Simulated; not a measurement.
Species: Rn. Configuration: [Rn].

All-electron calculation, Dirac Kohn-Sham, Slater X-alpha with alpha = 0.57, spin-unpolarised, spherical densities, finite nucleus; Fermi nuclear charge, rms radius 5.6915 fm. Program: a radial shooting solver on a logarithmic mesh with Libxc functionals.

Energy parts (eV):
part                   energy
total              -640346.83
kinetic             758505.94
electron-nucleus  -1633253.45
Hartree             243746.47
exchange             -9345.79

Orbitals (lengths in bohr, moments of r in powers of bohr; <r^-3> diverges for s and p1/2; r(max) is where P^2 peaks):
orbital  occ.  eigenvalue (eV)   <1/r>  <r^-3>    r(max)
1s1/2       2        -98138.59   109.0       -  0.009139
2s1/2       2        -17833.28   27.19       -   0.05374
2p1/2       2        -17166.23   27.16       -   0.03894
2p3/2       4        -14427.65   21.06   27610   0.04713
3s1/2       2        -4363.769   9.942       -    0.1514
3p1/2       2        -4059.210   9.860       -    0.1406
3p3/2       4        -3440.695   8.256    6639    0.1571
3d3/2       4        -2941.605   8.160    1172    0.1214
3d5/2       6        -2812.169   7.815   935.7    0.1259
4s1/2       2        -1033.634   4.243       -    0.3387
4p1/2       2        -899.4375   4.136       -    0.3354
4p3/2       4        -743.9484   3.578    1678    0.3684
4d3/2       4        -525.7051   3.389   272.6    0.3579
4d5/2       6        -496.8054   3.268   212.2    0.3677
4f5/2       6        -211.9782   2.961   49.09    0.3193
4f7/2       8        -205.0340   2.915   46.30    0.3237
5s1/2       2        -195.7869   1.818       -    0.7225
5p1/2       2        -147.1181   1.701       -    0.7507
5p3/2       4        -114.5212   1.496   348.2    0.8258
5d3/2       4         -44.9445   1.238   41.93    0.9269
5d5/2       6         -40.5979   1.192   31.94    0.9549
6s1/2       2         -19.4999  0.6930       -     1.658
6p1/2       2          -8.3734  0.5690       -     1.898
6p3/2       4          -4.9757  0.4764   33.07     2.178

The highest occupied level is 6p3/2 at -4.976 eV. Summed over all electrons, <r^2> = 80.51 bohr^2, which gives a Langevin (diamagnetic) susceptibility term of -63.8 x 10^-6 cm^3/mol.

Cost: the run behind this took 0.13 s on one thread (processor not recorded).
